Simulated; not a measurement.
Te3+, 49 electrons, occupied as [Kr] 4d10 5s2 5p(up 0.5, down 0.5) (fractional occupations, a model configuration).

All-electron calculation, scalar-relativistic Kohn-Sham, PBEsol, spin-polarised, spherical densities, point nucleus. Program: a radial shooting solver on a logarithmic mesh with Libxc functionals.

Energy parts (eV):
| part | energy |
|---|---|
| total | -184753.775 |
| kinetic | 193570.076 |
| electron-nucleus | -445510.813 |
| Hartree | 71858.931 |
| exchange-correlation | -4671.968 |

Orbitals (lengths in bohr, moments of r in powers of bohr; <r^-3> diverges for s and p1/2; r(90%) holds 90 % of the orbital's charge):
| orbital | occ. | eigenvalue (eV) | <r^-3> | r(90%) | <r^4> |
|---|---|---|---|---|---|
| 1s | 2 | -31644.83 | - | 0.0500 | 2.874e-06 |
| 2s | 2 | -4879.441 | - | 0.185 | 0.0004932 |
| 2p | 6 | -4384.138 | 5392 | 0.171 | 0.0003558 |
| 3s | 2 | -995.7196 | - | 0.474 | 0.02146 |
| 3p | 6 | -834.7361 | 1020 | 0.481 | 0.02258 |
| 3d | 10 | -591.1711 | 140.6 | 0.467 | 0.01996 |
| 4s | 2 | -195.0741 | - | 1.10 | 0.6441 |
| 4p | 6 | -145.1270 | 195.0 | 1.20 | 0.9010 |
| 4d | 10 | -72.3106 | 19.78 | 1.48 | 2.048 |
| 5s | 2 | -42.7944 | - | 2.75 | 24.70 |
| 5p | 1 | -31.6658 | 24.84 | 3.21 | 45.55 |

The highest occupied level is 5p at -31.666 eV. The density falls to 0.001 e/bohr^3 at r = 3.60 bohr. Summed over all electrons, <r^2> = 32.73 bohr^2, which gives a Langevin (diamagnetic) susceptibility term of -25.9 x 10^-6 cm^3/mol.

Timing: the run behind this needed 0.22 s (wall time) on one thread (processor not recorded).
